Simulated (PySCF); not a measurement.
```xyz
14

Al     0.1293     0.1292     0.1297
Al     0.2149    -1.2508    -2.1509
Al    -1.2542    -2.1493     0.2089
Al    -2.1483     0.2168    -1.2553
Al     0.1508    -1.2606     2.4482
Al    -1.2568     2.4499     0.1560
Al     2.4509     0.1537    -1.2547
Al     0.0967     1.4852    -2.1748
Al     1.4817    -2.1773     0.0922
Al    -2.1779     0.0911     1.4810
Al     0.0235     1.4913     2.4020
Al     1.4950     2.3996     0.0296
Al     2.3987     0.0231     1.4967
H     -1.6043    -1.6021    -1.6086
```

Charge 0, multiplicity 1.

Question: Give the Mulliken and meta-Löwdin atomic charges from ωB97X-D3(BJ)/def2-SVP // B3LYP-D3(BJ)/def2-SVP (PySCF).

Answer: 
```json
[
 {"atom": "Al1", "Mulliken (e)": "-2.66", "meta-Löwdin (e)": "-0.24"},
 {"atom": "Al2", "Mulliken (e)": "0.25", "meta-Löwdin (e)": "0.07"},
 {"atom": "Al3", "Mulliken (e)": "0.25", "meta-Löwdin (e)": "0.07"},
 {"atom": "Al4", "Mulliken (e)": "0.25", "meta-Löwdin (e)": "0.07"},
 {"atom": "Al5", "Mulliken (e)": "0.24", "meta-Löwdin (e)": "0.03"},
 {"atom": "Al6", "Mulliken (e)": "0.24", "meta-Löwdin (e)": "0.03"},
 {"atom": "Al7", "Mulliken (e)": "0.24", "meta-Löwdin (e)": "0.03"},
 {"atom": "Al8", "Mulliken (e)": "0.19", "meta-Löwdin (e)": "-0.01"},
 {"atom": "Al9", "Mulliken (e)": "0.19", "meta-Löwdin (e)": "-0.01"},
 {"atom": "Al10", "Mulliken (e)": "0.19", "meta-Löwdin (e)": "-0.01"},
 {"atom": "Al11", "Mulliken (e)": "0.26", "meta-Löwdin (e)": "0.02"},
 {"atom": "Al12", "Mulliken (e)": "0.26", "meta-Löwdin (e)": "0.02"},
 {"atom": "Al13", "Mulliken (e)": "0.26", "meta-Löwdin (e)": "0.02"},
 {"atom": "H14", "Mulliken (e)": "-0.14", "meta-Löwdin (e)": "-0.07"}
]
```
